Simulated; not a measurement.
Cost and result for the atomization energy of `N[SiH]1NCN1` (12 atoms, 12 bonds).

Z-matrix (Å, degrees):
```
Si
N 1 1.732
C 1 2.299 2 39.7
N 1 1.696 2 120.0 3 -120.1
N 1 1.725 2 79.1 3 -1.8
H 1 1.489 2 118.2 3 113.7
H 2 1.006 1 131.1 3 -131.1
H 3 1.099 1 127.7 2 -88.5
H 3 1.099 1 124.0 2 91.4
H 4 1.005 1 122.1 2 -129.5
H 4 1.006 1 124.2 2 41.2
H 5 1.004 1 133.2 2 -133.9
```

Total charge 0; spin multiplicity 1. The geometry is a stationary point of PBE0-D4/def2-TZVP. It is one conformer, not always the lowest. Program: an electronic-structure code. All runs use 4 threads of an Arm Neoverse V1 on a shared host. Times are those of one run each, without the atoms' runs, and a repeat can differ threefold. Electronic energies, without spin–orbit coupling; frozen cores. CCSD(T)/CBS adds CCSD(T) − MP2 in def2-TZVPP to the MP2 limit, and its time is that of the two runs behind it. T1 = 0.011. B3LYP takes the VWN-RPA correlation (the form of Gaussian; ORCA's B3LYP/G).

CCSD(T)/CBS is a level of theory with its own doubt, some kJ/mol a heavy atom from the limit and from the frozen cores, so smaller differences don't rank the functionals.

```
                             level  functions  wall time  atomization (kJ/mol)  difference from CCSD(T)/CBS  per bond
   PBE-D4/def2-TZVPP (with forces)        264      3.1 s                4495.1                         99.9       8.3
                PBE0-D4/def2-TZVPP        264      3.5 s                4399.1                          3.9       0.3
 B3LYP-D4/def2-TZVPP (with forces)        264      5.5 s                4412.9                         17.7       1.5
r2SCAN-D4/def2-TZVPP (with forces)        264        6 s                4368.8                        -26.4      -2.2
                 B2PLYP/def2-TZVPP        264      6.5 s                4349.3                        -45.9      -3.8
                ωB97X-V/def2-TZVPP        264      8.5 s                4429.2                         34.0       2.8
  ωB97M-V/def2-TZVPP (with forces)        264       13 s                4424.9                         29.7       2.5
                    MP2/def2-QZVPP        508       35 s                4400.5                          5.3       0.4
                CCSD(T)/def2-TZVPP        264    3.6 min                4242.4                       -152.8     -12.7
                 CCSD(T)/CBS(def2)          –    4.2 min                4395.2                          0.0       0.0
```

In def2-TZVPP, CCSD(T) changes the Hartree–Fock value by +1273.9 kJ/mol (the triples alone add +71.5 kJ/mol) and MP2 changes it by +1340.1 kJ/mol; breaking electron pairs costs correlation energy, which Hartree–Fock lacks. From PBE to PBE0 (25 % exact exchange), in def2-TZVPP and without D4, the atomization energy moves by −92.0 kJ/mol: exact exchange takes away binding that semilocal exchange gives to molecules. The D4 term adds +39.9 kJ/mol with B3LYP and +20.8 kJ/mol with PBE0; it sums over pairs of atoms, weighted by their polarisabilities, and B3LYP, whose exchange is more repulsive, gets the larger term.
